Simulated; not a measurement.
Program: an electronic-structure code. Geometries: PBE0-D4/def2-TZVP. ΔE: electronic, gas phase. CCSD(T)/CBS is the MP2 limit (def2-TZVPP, def2-QZVPP) plus CCSD(T) − MP2 in def2-TZVPP, frozen cores. Functionals use def2-TZVPP. One conformer a species, not always the lowest.

Reaction (formal exchange of groups at the Si–B bond): `C[SiH](F)BN` + `NC(F)S` → `C[SiH](F)F` + `NBC(N)S`

CCSD(T)/CBS gives -55.2 kcal/mol.

**Question.** Another level gave -50.5 kcal/mol. Which?
A. LC-ωPBE/def2-TZVPP
B. revPBE/def2-TZVPP
C. r2SCANh-D4/def2-TZVPP
D. BLYP/def2-TZVPP

**Answer.** A. LC-ωPBE -50.5, revPBE -46.7, r2SCANh-D4 -52.6, BLYP -49.3 kcal/mol.

Largest T1 diagnostic among the species: 0.012.

From r2SCAN to r2SCAN0 (25 % exact exchange), in def2-TZVPP and without D4, ΔE moves by −1.5 kcal/mol. Leaving LDA and LC-ωPBE aside and taking each functional with its dispersion term where it has one, the values, not all of them listed here, spread over 6.5 kcal/mol, from BHLYP-D4 to PBE-D4. LDA lies −1.4 kcal/mol from PBE without D4. The D4 term adds −0.8 kcal/mol with B3LYP and −0.4 kcal/mol with PBE0; it sums over pairs of atoms, weighted by their polarisabilities, and B3LYP, whose exchange is more repulsive, gets the larger term.

CCSD(T)/CBS has its own doubt, a few kJ/mol and more with outer-core shells, so smaller differences from it don't rank the levels.

B3LYP here is the variant with VWN-RPA as its local correlation; programs differ in this.

Wall-clock times of runs on species here (8 to 12 atoms): LC-wPBE/def2-TZVPP single point (3 runs), 1 to 2.8 s each; BHLYP-D4/def2-TZVPP single point (4 runs), 1.1 to 3.3 s each; MP2/def2-QZVPP single point (4 runs), 7.5 to 23 s each; PBE0-D4/def2-TZVP vibrational analysis (4 runs), 54 s to 2.5 min each. They ran on 2 to 4 threads of various AMD EPYC and Arm Neoverse processors (where recorded). Some hosts were shared, so the times are rough. The program was a development build.
